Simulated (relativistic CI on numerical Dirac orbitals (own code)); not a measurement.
# Cn83+: computed level list

Method of calculation: Dirac-Coulomb-Breit CI, KLI orbitals optimised for each configuration, model QED (radiative potential, 1s self-energy scaled to tabulated hydrogen-like ionisation energies up to Z = 110 and extrapolated), unscaled Slater integrals (own radial code, finite nucleus).

CI space (outside the closed core [Ar]): 3d¹⁰4s, 3d¹⁰4p, 3d¹⁰4d, 3d¹⁰4f, 3d¹⁰5s, 3d¹⁰5p, 3d¹⁰5d, 3d⁹4s², 3d¹⁰5f, 3d¹⁰5g, 3d⁹4p², 3d⁸4s4p², 3d⁹4p4d, 3d¹⁰6s, 3d⁹4s4p, 3d⁸4s4d². Levels of other configurations are missing.

```csv
No.,Configuration,Term,J,E (Ry),%,Lifetime (s),jj configuration (%)
41,3d⁹4p²,²G,9/2,390.568,66,3.82e-14,3d5/2^5 4p1/2 4p3/2 (100)
42,3d⁹4p²,²P,3/2,390.920,50,1.30e-14,3d5/2^5 4p1/2 4p3/2 (100)
43,3d⁹4p²,²D,5/2,390.993,60,3.78e-14,3d5/2^5 4p1/2 4p3/2 (100)
44,3d⁹4p²,²P,1/2,390.996,52,9.92e-15,3d5/2^5 4p1/2 4p3/2 (100)
45,3d⁹4p²,²F,7/2,391.183,72,3.78e-14,3d5/2^5 4p1/2 4p3/2 (100)
46,3d⁹4s4p,⁴P°,1/2,408.565,83,4.72e-13,3d3/2^3 3d5/2^6 4s 4p3/2 (100)
47,3d⁹4s4p,⁴D°,3/2,409.012,41,1.99e-13,3d3/2^3 3d5/2^6 4s 4p3/2 (100)
48,3d⁹4s4p,²F°,7/2,409.013,54,8.59e-12,3d3/2^3 3d5/2^6 4s 4p3/2 (100)
49,3d⁹4s4p,⁴D°,5/2,409.266,40,2.40e-12,3d3/2^3 3d5/2^6 4s 4p3/2 (100)
50,3d⁹4p4d,⁴P°,1/2,409.348,57,,3d5/2^5 4p1/2 4d3/2 (100)
51,3d⁹4p4d,⁴D°,3/2,409.693,36,,3d5/2^5 4p1/2 4d3/2 (100)
52,3d⁹4p4d,²H°,9/2,409.753,40,,3d5/2^5 4p1/2 4d3/2 (100)
53,3d⁹4p4d,⁴F°,5/2,410.110,32,,3d5/2^5 4p1/2 4d3/2 (100)
54,3d⁹4p4d,⁴G°,7/2,410.180,28,,3d5/2^5 4p1/2 4d3/2 (100)
55,3d⁹4s4p,²P°,1/2,411.019,72,2.41e-14,3d3/2^3 3d5/2^6 4s 4p3/2 (100)
56,3d⁹4s4p,²F°,5/2,411.171,67,2.76e-14,3d3/2^3 3d5/2^6 4s 4p3/2 (100)
57,3d⁹4s4p,²D°,3/2,411.436,62,2.63e-14,3d3/2^3 3d5/2^6 4s 4p3/2 (100)
58,3d⁹4p4d,²P°,3/2,412.175,33,,3d5/2^5 4p1/2 4d3/2 (100)
59,3d⁹4p4d,²F°,7/2,412.267,37,,3d5/2^5 4p1/2 4d3/2 (100)
60,3d⁹4p4d,²D°,5/2,412.675,33,,3d5/2^5 4p1/2 4d3/2 (100)
61,3d⁹4p4d,²P°,1/2,423.858,48,,3d5/2^5 4p1/2 4d5/2 (100)
62,3d⁹4p4d,⁴F°,9/2,423.863,57,,3d5/2^5 4p1/2 4d5/2 (100)
63,3d⁹4p4d,²D°,3/2,423.940,51,,3d5/2^5 4p1/2 4d5/2 (100)
64,3d⁹4p4d,²H°,11/2,424.212,43,,3d5/2^5 4p1/2 4d5/2 (100)
65,3d⁹4p4d,²D°,5/2,424.504,31,,3d5/2^5 4p1/2 4d5/2 (100)
66,3d⁹4p²,⁴D,1/2,424.586,80,3.33e-14,3d3/2^3 3d5/2^6 4p1/2 4p3/2 (100)
67,3d⁹4p4d,⁴D°,7/2,424.644,31,,3d5/2^5 4p1/2 4d5/2 (100)
68,3d⁹4p4d,²P°,3/2,424.768,30,,3d5/2^5 4p1/2 4d5/2 (100)
69,3d⁹4p4d,²F°,7/2,424.817,31,,3d5/2^5 4p1/2 4d5/2 (100)
70,3d⁹4p4d,²F°,5/2,424.933,38,,3d5/2^5 4p1/2 4d5/2 (100)
71,3d⁹4p4d,²G°,9/2,424.999,39,,3d5/2^5 4p1/2 4d5/2 (100)
72,3d⁹4p²,⁴F,3/2,425.092,41,3.08e-14,3d3/2^3 3d5/2^6 4p1/2 4p3/2 (100)
73,3d⁹4p²,⁴F,5/2,425.196,56,1.69e-14,3d3/2^3 3d5/2^6 4p1/2 4p3/2 (100)
74,3d⁹4p²,²G,7/2,425.407,60,3.82e-14,3d3/2^3 3d5/2^6 4p1/2 4p3/2 (100)
75,3d⁹4p²,²P,1/2,425.785,42,8.46e-15,3d3/2^3 3d5/2^6 4p1/2 4p3/2 (100)
76,3d⁹4p²,²F,5/2,426.013,51,1.22e-14,3d3/2^3 3d5/2^6 4p1/2 4p3/2 (100)
77,3d⁹4p²,²D,3/2,426.135,40,8.64e-15,3d3/2^3 3d5/2^6 4p1/2 4p3/2 (100)
78,3d⁹4p4d,²P°,1/2,428.747,51,,3d5/2^5 4p1/2 4d5/2 (95)
79,3d⁹4p4d,⁴H°,7/2,444.310,59,,3d3/2^3 3d5/2^6 4p1/2 4d3/2 (100)
80,3d⁹4p4d,²D°,3/2,444.855,44,,3d3/2^3 3d5/2^6 4p1/2 4d3/2 (100)
81,3d⁹4p4d,⁴G°,5/2,445.293,46,,3d3/2^3 3d5/2^6 4p1/2 4d3/2 (100)
82,3d⁹4p4d,²P°,1/2,446.053,50,,3d3/2^3 3d5/2^6 4p1/2 4d3/2 (100)
83,3d⁹4p4d,²F°,5/2,447.184,42,,3d3/2^3 3d5/2^6 4p1/2 4d3/2 (100)
84,3d⁹4p4d,²D°,3/2,447.670,43,,3d3/2^3 3d5/2^6 4p1/2 4d3/2 (100)
85,3d⁹4p4d,²P°,1/2,450.686,69,,3d3/2^3 3d5/2^6 4p1/2 4d3/2 (95)
```

Energies count from the lowest computed level; ° marks odd parity; lifetimes are radiative, by E1, M1, E2, M2 decay to levels of this space only; some are left blank where a channel outside the calculation adds to the decay or the decay crosses a small, uncertain gap. Filled j subshells are mostly left out of the jj labels.

The mean weight of the leading LS term, summed over parents, in these 45 levels is 49 %, and that of the leading jj configuration (from the same eigenvectors) 100 %, so jj coupling describes them better and the LS labels are nominal.

At this charge energies of transitions that change n are usually good to better than 1 %, and those within a shell (Δn = 0) to a few per cent.

LS names give the leading component of a level, which can be under half, so a name can repeat, a term be missing and a line seem to break the LS rules.

Run time: the calculation behind this took 1.1 s (wall time) on one thread (processor not recorded).
